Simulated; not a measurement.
Reactions of CH3Cl2ISi, SMILES `C[Si](Cl)(Cl)I`.

Isolated molecules relaxed with PBE0-D4/def2-TZVP; ΔE leaves out vibrations. CCSD(T)/CBS is the MP2 limit (def2-TZVPP, def2-QZVPP) plus CCSD(T) − MP2 in def2-TZVPP, frozen cores. Functionals use def2-TZVPP. def2 core potentials past Kr. For Ga, I, Mg outer-core shells are correlated without core-valence functions, which leaves a few kJ/mol of doubt a bond. Scalar relativity is left out up to krypton. Each species was taken in one conformer, which may not be the lowest.

```csv
reaction,PBE0-D4 (kcal/mol),MP2/CBS(def2) (kcal/mol)
`C[Si](Cl)(Cl)I` + `C=C=C(C)S` → `C[Si](S)(Cl)Cl` + `C=C=C(C)I`,5.4,5.2
`C[Si](Cl)(Cl)I` + `[F][MgH]` → `C[SiH](Cl)I` + `[F][Mg][Cl]`,-21.8,-22.9
`C[Si](Cl)(Cl)I` + `O=[CH][GaH2]` → `C[C](=O)[GaH2]` + `Cl[SiH](Cl)I`,4.1,5.1
`C[Si](Cl)(Cl)I` + `[CH3][Al]([Cl])[I]` → `Cl[Si](Cl)(I)I` + `[CH3][Al]([CH3])[Cl]`,22.1,21.8
`C[Si](Cl)(Cl)I` + `CCCCl` → `Cl[Si](Cl)(Cl)I` + `CCCC`,-20.1,-21.3
```

(1) Give the CCSD(T)/CBS values in the same order. (Estimate.)

Largest T1 diagnostic: 0.017, for `C[C](=O)[GaH2]`.

Answers

(1) Computed: 4.6, -23.3, 4.4, 22.5, -20.3 kcal/mol.

Wall times of runs on species here (3 to 14 atoms): PBE0-D4/def2-TZVPP single point (16 runs), 0.35 to 5 s each; PBE0-D4/def2-TZVP vibrational analysis (14 runs), 5.5 s to 3.3 min each. They ran on 2 to 4 threads of various AMD EPYC, Arm Neoverse and Intel Xeon processors (where recorded). Some hosts were shared, so the times are rough. The program was a development build.
